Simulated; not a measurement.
Initial-state core-level shifts of neutral astatine when its valence configuration changes from [Hg] 6p5. Method: scalar-relativistic Kohn-Sham, LDA (Slater exchange, Perdew-Wang correlation), spin-polarised, spherical densities, point nucleus; open shells are filled with parallel spins first (spin-orbit coupling, left out, can overturn this in heavy ions); computed with a radial shooting solver on a logarithmic mesh with Libxc functionals. Shifts are changes of the shell-averaged eigenvalues in eV (positive: less bound).

[Xe] 4f14 5d10 6s1 6p6: 1s -1.743; 3d -1.729; 4s -1.733; 5p -1.664
[Xe] 4f13.5 5d10 6s2 6p5.5: 1s -11.352; 3d -13.279; 4s -11.429; 5p -4.601
[Xe] 4f14 5d9 6s2 6p6: 1s -6.721; 3d -6.853; 4s -6.640; 5p -5.553
[Xe] 4f14 5d10 6s1.5 6p5.5: 1s -0.877; 3d -0.870; 4s -0.872; 5p -0.838
[Xe] 4f13 5d10 6s2 6p6: 1s -22.883; 3d -26.774; 4s -22.977; 5p -9.221

Timing: 6 timed runs behind this needed 0.24 to 0.26 s of wall time each (median 0.26 s), on one thread (processor not recorded).
